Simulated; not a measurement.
Reaction (redistribution): `[F][Sn]([F])([F])[Cl]` + `[CH3][In]([Cl])[SeH]` → `[F][Sn]([F])([Cl])[Cl]` + `[CH3][In]([F])[SeH]`

Gas-phase electronic energies from the program, PBE0-D4/def2-TZVP geometries. CBS: MP2 limit from def2 TZ/QZ plus the TZ coupled-cluster correction, frozen cores. Functionals use def2-TZVPP. B3LYP here is the variant with VWN-RPA as its local correlation; programs differ in this. HSE06 is defined as in plane-wave codes. def2 core potentials past Kr. For In, Se, Sn outer-core shells are correlated without core-valence functions, which leaves a few kJ/mol of doubt a bond. Scalar relativity is left out up to krypton. One conformer a species, not always the lowest.

```json
{"level": "LDA (SPW92)", "ΔE (kcal/mol)": "2.6", "difference from CCSD(T)/CBS": "-1.1"}
{"level": "PBE-D4", "ΔE (kcal/mol)": "2.6", "difference from CCSD(T)/CBS": "-1.1"}
{"level": "revPBE-D4", "ΔE (kcal/mol)": "2.6", "difference from CCSD(T)/CBS": "-1.1"}
{"level": "BLYP-D4", "ΔE (kcal/mol)": "2.2", "difference from CCSD(T)/CBS": "-1.5"}
{"level": "r2SCAN-D4", "ΔE (kcal/mol)": "3.4", "difference from CCSD(T)/CBS": "-0.3"}
{"level": "B97M-V", "ΔE (kcal/mol)": "3.8", "difference from CCSD(T)/CBS": "0.1"}
{"level": "PBE0-D4", "ΔE (kcal/mol)": "3.5", "difference from CCSD(T)/CBS": "-0.2"}
{"level": "B3LYP-D4", "ΔE (kcal/mol)": "2.9", "difference from CCSD(T)/CBS": "-0.8"}
{"level": "r2SCANh-D4", "ΔE (kcal/mol)": "3.6", "difference from CCSD(T)/CBS": "-0.1"}
{"level": "r2SCAN0-D4", "ΔE (kcal/mol)": "3.9", "difference from CCSD(T)/CBS": "0.2"}
{"level": "HSE06-D4", "ΔE (kcal/mol)": "3.6", "difference from CCSD(T)/CBS": "-0.1"}
{"level": "BHLYP-D4", "ΔE (kcal/mol)": "3.8", "difference from CCSD(T)/CBS": "0.1"}
{"level": "CAM-B3LYP-D4", "ΔE (kcal/mol)": "3.2", "difference from CCSD(T)/CBS": "-0.5"}
{"level": "ωB97X-V", "ΔE (kcal/mol)": "3.6", "difference from CCSD(T)/CBS": "-0.1"}
{"level": "ωB97M-V", "ΔE (kcal/mol)": "3.6", "difference from CCSD(T)/CBS": "-0.1"}
{"level": "B2PLYP", "ΔE (kcal/mol)": "3.5", "difference from CCSD(T)/CBS": "-0.2"}
{"level": "PBE-QIDH", "ΔE (kcal/mol)": "4.3", "difference from CCSD(T)/CBS": "0.6"}
{"level": "revPBE", "ΔE (kcal/mol)": "2.7", "difference from CCSD(T)/CBS": "-1.0"}
{"level": "BLYP", "ΔE (kcal/mol)": "2.3", "difference from CCSD(T)/CBS": "-1.4"}
{"level": "r2SCAN", "ΔE (kcal/mol)": "3.4", "difference from CCSD(T)/CBS": "-0.3"}
{"level": "B3LYP", "ΔE (kcal/mol)": "3.0", "difference from CCSD(T)/CBS": "-0.7"}
{"level": "r2SCAN0", "ΔE (kcal/mol)": "3.9", "difference from CCSD(T)/CBS": "0.2"}
{"level": "HSE06", "ΔE (kcal/mol)": "3.5", "difference from CCSD(T)/CBS": "-0.2"}
{"level": "BHLYP", "ΔE (kcal/mol)": "3.9", "difference from CCSD(T)/CBS": "0.2"}
{"level": "CAM-B3LYP", "ΔE (kcal/mol)": "3.2", "difference from CCSD(T)/CBS": "-0.5"}
{"level": "LC-ωPBE", "ΔE (kcal/mol)": "3.3", "difference from CCSD(T)/CBS": "-0.4"}
{"level": "RPA@PBE/def2-TZVPP", "ΔE (kcal/mol)": "4.0", "difference from CCSD(T)/CBS": "0.3"}
{"level": "HF/def2-SVP", "ΔE (kcal/mol)": "4.1", "difference from CCSD(T)/CBS": "0.4"}
{"level": "CCSD/def2-SVP", "ΔE (kcal/mol)": "3.6", "difference from CCSD(T)/CBS": "-0.1"}
{"level": "CCSD(T)/def2-SVP", "ΔE (kcal/mol)": "3.6", "difference from CCSD(T)/CBS": "-0.1"}
{"level": "HF/def2-TZVPP", "ΔE (kcal/mol)": "5.5", "difference from CCSD(T)/CBS": "1.8"}
{"level": "MP2/def2-TZVPP", "ΔE (kcal/mol)": "4.4", "difference from CCSD(T)/CBS": "0.7"}
{"level": "SCS-MP2/def2-TZVPP", "ΔE (kcal/mol)": "4.4", "difference from CCSD(T)/CBS": "0.7"}
{"level": "CCSD(T)/def2-TZVPP", "ΔE (kcal/mol)": "4.3", "difference from CCSD(T)/CBS": "0.6"}
{"level": "HF/def2-QZVPP", "ΔE (kcal/mol)": "5.6", "difference from CCSD(T)/CBS": "1.9"}
{"level": "MP2/def2-QZVPP", "ΔE (kcal/mol)": "4.1", "difference from CCSD(T)/CBS": "0.4"}
{"level": "SCS-MP2/def2-QZVPP", "ΔE (kcal/mol)": "4.2", "difference from CCSD(T)/CBS": "0.5"}
{"level": "HF/CBS(def2)", "ΔE (kcal/mol)": "5.7", "difference from CCSD(T)/CBS": "2.0"}
{"level": "MP2/CBS(def2)", "ΔE (kcal/mol)": "3.8", "difference from CCSD(T)/CBS": "0.1"}
{"level": "CCSD/CBS(def2)", "ΔE (kcal/mol)": "3.9", "difference from CCSD(T)/CBS": "0.2"}
{"level": "CCSD(T)/CBS", "ΔE (kcal/mol)": "3.7", "difference from CCSD(T)/CBS": "0"}
```

Largest T1 diagnostic among the species: 0.014.

Leaving LDA and LC-ωPBE aside and taking each functional with its dispersion term where it has one, the values spread over 2.1 kcal/mol, from BLYP-D4 to PBE-QIDH. In def2-TZVPP, CCSD(T) changes the Hartree–Fock value by −1.2 kcal/mol (the triples alone add −0.1 kcal/mol) and MP2 changes it by −1.1 kcal/mol. From PBE to PBE0 (25 % exact exchange), in def2-TZVPP and without D4, ΔE moves by +0.9 kcal/mol.

CCSD(T)/CBS has its own doubt, a few kJ/mol and more with outer-core shells, so smaller differences from it don't rank the levels.

Wall-clock times of runs on species here (5 to 8 atoms): revPBE-D4/def2-TZVPP single point (4 runs), 0.9 to 2.1 s each; BHLYP-D4/def2-TZVPP single point (4 runs), 1.6 to 4 s each; B3LYP-D4/def2-TZVPP single point (4 runs), 2.2 to 6 s each; CCSD(T)/def2-SVP single point (4 runs), 1.4 to 9.5 s each; wB97M-V/def2-TZVPP single point (4 runs), 4.8 to 14 s each; CCSD(T)/def2-TZVPP single point (4 runs), 19 s to 3.6 min each. They ran on 4 threads of various Arm Neoverse and Intel Xeon processors (where recorded). Some hosts were shared, and the program was a development build.
